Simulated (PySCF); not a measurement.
Isomers of [C7H10NS]+.

All values: PBE0/pcSseg-1 (PySCF) at GFN2-xTB geometries, gas phase, one conformer each.

(1) Rank by the lowest IAO charge on any atom, lowest value first.
A. `[CH2:1]=[C:2]([CH3:3])[c:4]1[cH:5][s:6][cH:7][n+:8]1[CH3:9]` (charge +1) with C1–C2–C4–C5 128°
B. `[CH3:1][n+:2]1[cH:3][s:4][c:5]([CH:6]2[CH2:7][CH2:8]2)[cH:9]1` (charge +1) with S4–C5–C6–C7 36°
C. `[CH2:1]=[CH:2][c:3]1[cH:4][s:5][c:6]([CH3:7])[n+:8]1[CH3:9]` (charge +1) with C1–C2–C3–C4 15°
D. `[CH3:1][S:2][c:3]1[cH:4][nH+:5][cH:6][cH:7][c:8]1[CH3:9]` (charge +1) with C1–S2–C3–C4 -1°

(2) Rank by HOMO–LUMO gap, highest first.
A. `[CH3:1][n+:2]1[cH:3][s:4][c:5]([CH:6]2[CH2:7][CH2:8]2)[cH:9]1` (charge +1) with S4–C5–C6–C7 36°
B. `[CH3:1][S:2][c:3]1[cH:4][nH+:5][cH:6][c:7]([CH3:8])[cH:9]1` (charge +1) with C1–S2–C3–C4 -179°
C. `[CH3:1][c:2]1[cH:3][cH:4][n+:5]([CH3:6])[cH:7][c:8]1[SH:9]` (charge +1) with C7–C8–S9–H -1°
D. `[CH2:1]=[CH:2][c:3]1[cH:4][s:5][c:6]([CH3:7])[n+:8]1[CH3:9]` (charge +1) with C1–C2–C3–C4 15°
E. `[CH3:1][S:2][c:3]1[cH:4][nH+:5][cH:6][cH:7][c:8]1[CH3:9]` (charge +1) with C1–S2–C3–C4 -1°
F. `[CH3:1][S:2][c:3]1[cH:4][cH:5][cH:6][c:7]([NH3+:8])[cH:9]1` (charge +1) with C1–S2–C3–C4 -2°

(3) Rank by LUMO energy, highest first.
A. `[CH3:1][S:2][c:3]1[cH:4][cH:5][cH:6][c:7]([NH3+:8])[cH:9]1` (charge +1) with C1–S2–C3–C4 -2°
B. `[CH2:1]=[CH:2][c:3]1[cH:4][s:5][c:6]([CH3:7])[n+:8]1[CH3:9]` (charge +1) with C1–C2–C3–C4 15°
C. `[CH3:1][S:2][c:3]1[cH:4][cH:5][cH:6][cH:7][n+:8]1[CH3:9]` (charge +1) with C1–S2–C3–C4 0°
D. `[CH3:1][S:2][c:3]1[cH:4][nH+:5][cH:6][c:7]([CH3:8])[cH:9]1` (charge +1) with C1–S2–C3–C4 -179°

Answers

(1) D (-0.514 e), C (-0.447 e), A (-0.425 e), B (-0.323 e).

(2) A (5.31 eV), D (5.18 eV), F (5.06 eV), C (4.80 eV), E (4.44 eV), B (4.26 eV).

(3) A (-4.70 eV), B (-5.99 eV), C (-6.25 eV), D (-6.43 eV).

All values together:

```tsv
SMILES	HOMO (eV)	LUMO (eV)	lowest IAO charge (e)	highest IAO charge (e)	lowest Hirshfeld charge (e)	highest Hirshfeld charge (e)
CSc1ccc[nH+]c1C	-10.73	-6.31	-0.509 (C)	+0.325 (H)	-0.102 (C)	+0.191 (H)
CSc1c[nH+]ccc1C	-10.78	-6.34	-0.514 (C)	+0.332 (H)	-0.102 (C)	+0.199 (H)
Cc1cc[n+](C)cc1S	-11.10	-6.30	-0.442 (C)	+0.199 (H)	-0.101 (C)	+0.094 (S/H)
CSc1cccc([NH3+])c1	-9.76	-4.70	-0.509 (C)	+0.345 (H)	-0.098 (C)	+0.215 (H)
CSc1c[nH+]cc(C)c1	-10.69	-6.43	-0.509 (C)	+0.335 (H)	-0.095 (C)	+0.202 (H)
C=C(C)c1csc[n+]1C	-11.47	-6.40	-0.425 (C)	+0.549 (S)	-0.105 (C)	+0.293 (S)
CSc1cccc[n+]1C	-11.23	-6.25	-0.508 (C)	+0.272 (S)	-0.086 (C)	+0.144 (S)
C[n+]1csc(C2CC2)c1	-11.51	-6.20	-0.323 (C)	+0.479 (S)	-0.065 (C)	+0.272 (S)
C=Cc1csc(C)[n+]1C	-11.17	-5.99	-0.447 (C)	+0.507 (S)	-0.095 (C)	+0.265 (S)
```

Conformers: `[CH3:1][S:2][c:3]1[cH:4][cH:5][cH:6][nH+:7][c:8]1[CH3:9]` (charge +1) with C1–S2–C3–C4 -1°; `[CH3:1][S:2][c:3]1[cH:4][nH+:5][cH:6][cH:7][c:8]1[CH3:9]` (charge +1) with C1–S2–C3–C4 -1°; `[CH3:1][c:2]1[cH:3][cH:4][n+:5]([CH3:6])[cH:7][c:8]1[SH:9]` (charge +1) with C7–C8–S9–H -1°; `[CH3:1][S:2][c:3]1[cH:4][cH:5][cH:6][c:7]([NH3+:8])[cH:9]1` (charge +1) with C1–S2–C3–C4 -2°; `[CH3:1][S:2][c:3]1[cH:4][nH+:5][cH:6][c:7]([CH3:8])[cH:9]1` (charge +1) with C1–S2–C3–C4 -179°; `[CH2:1]=[C:2]([CH3:3])[c:4]1[cH:5][s:6][cH:7][n+:8]1[CH3:9]` (charge +1) with C1–C2–C4–C5 128°; `[CH3:1][S:2][c:3]1[cH:4][cH:5][cH:6][cH:7][n+:8]1[CH3:9]` (charge +1) with C1–S2–C3–C4 0°; `[CH3:1][n+:2]1[cH:3][s:4][c:5]([CH:6]2[CH2:7][CH2:8]2)[cH:9]1` (charge +1) with S4–C5–C6–C7 36°; `[CH2:1]=[CH:2][c:3]1[cH:4][s:5][c:6]([CH3:7])[n+:8]1[CH3:9]` (charge +1) with C1–C2–C3–C4 15°.

Time and hardware: 9 timed runs behind this (PBE0/pcSseg-1 NMR shielding; inputs of 19 atoms) needed 30 to 47 s of wall time each (median 44 s), on one thread of Arm Neoverse V2 (where recorded). Some hosts were shared with other jobs, which can slow a run.
